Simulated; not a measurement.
Results of a calculation; reference values are marked as such.
Ionisation ladder of ytterbium, from Yb22+ to Yb43+. Each ion is in the ground configuration listed by NIST, and IE = E(next ion) - E(this ion). Code: a radial shooting solver on a logarithmic mesh with Libxc functionals. Model: scalar-relativistic Kohn-Sham, PBEsol, spin-polarised, spherical densities, finite nucleus; open shells are filled with parallel spins first (spin-orbit coupling, left out, can overturn this in heavy ions); Fermi nuclear charge, rms radius 5.3108 fm.

species	configuration	E (hartree)	IE, Delta-SCF (eV)	<r> HOMO (bohr)	IE, NIST (eV)	kind	error (eV)
Yb22+	[Kr] 4d10 4f2	-13860.9104	616.64	0.501	610	theory	+6.6
Yb23+	[Kr] 4d10 4f1	-13838.2494	660.77	0.492	651	theory	+9.8
Yb24+	[Kr] 4d10	-13813.9666	887.31	0.494	882	theory	+5.3
Yb25+	[Kr] 4d9	-13781.3584	931.69	0.490	924	theory	+7.7
Yb26+	[Kr] 4d8	-13747.1195	976.54	0.485	971	theory	+5.5
Yb27+	[Kr] 4d7	-13711.2322	1021.8	0.481	1019	theory	+2.8
Yb28+	[Kr] 4d6	-13673.6810	1067.5	0.476	1065	theory	+2.5
Yb29+	[Kr] 4d5	-13634.4527	1125.7	0.471	1114	theory	+11.7
Yb30+	[Kr] 4d4	-13593.0847	1173.4	0.467	1175	theory	-1.6
Yb31+	[Kr] 4d3	-13549.9643	1221.5	0.463	1224	theory	-2.5
Yb32+	[Kr] 4d2	-13505.0747	1270.1	0.459	1275	theory	-4.9
Yb33+	[Kr] 4d1	-13458.4012	1318.9	0.455	1324	theory	-5.1
Yb34+	[Kr]	-13409.9314	1538.4	0.452	1516	theory	+22.4
Yb35+	[Ar] 3d10 4s2 4p5	-13353.3949	1587.2	0.449	1564	theory	+23.2
Yb36+	[Ar] 3d10 4s2 4p4	-13295.0672	1635.3	0.446	1618	theory	+17.3
Yb37+	[Ar] 3d10 4s2 4p3	-13234.9714	1698.0	0.443	1668	theory	+30.0
Yb38+	[Ar] 3d10 4s2 4p2	-13172.5709	1748.1	0.440	1789	theory	-40.9
Yb39+	[Ar] 3d10 4s2 4p1	-13108.3284	1797.5	0.438	1845	theory	-47.5
Yb40+	[Ar] 3d10 4s2	-13042.2700	1987.0	0.426	1978	theory	+9.0
Yb41+	[Ar] 3d10 4s1	-12969.2495	2043.4	0.423	2036	semi-emp.	+7.0
Yb42+	[Ar] 3d10	-12894.1545	3463.3	0.190	3443	theory	+20.3
Yb43+	[Ar] 3d9	-12766.8822	3580.3	0.188	3555	theory	+25.3

Reference values: NIST Atomic Spectra Database (exp. = measured, semi-emp. = semi-empirical, theory = theoretical value adopted there). Errors are taken from the NIST values before rounding. The ionisation energy per charge of the ion left behind rises most, in proportion, at Yb42+ ([Ar] 3d10), from 48.653 to 80.541 eV. Open shells are spherical and high-spin; term and fine-structure splittings are not resolved. Spin-orbit splitting is averaged out at the scalar-relativistic level.

Run times: 23 timed runs behind this took 0.14 to 0.22 s of wall time each (median 0.18 s), on one thread (processor not recorded).
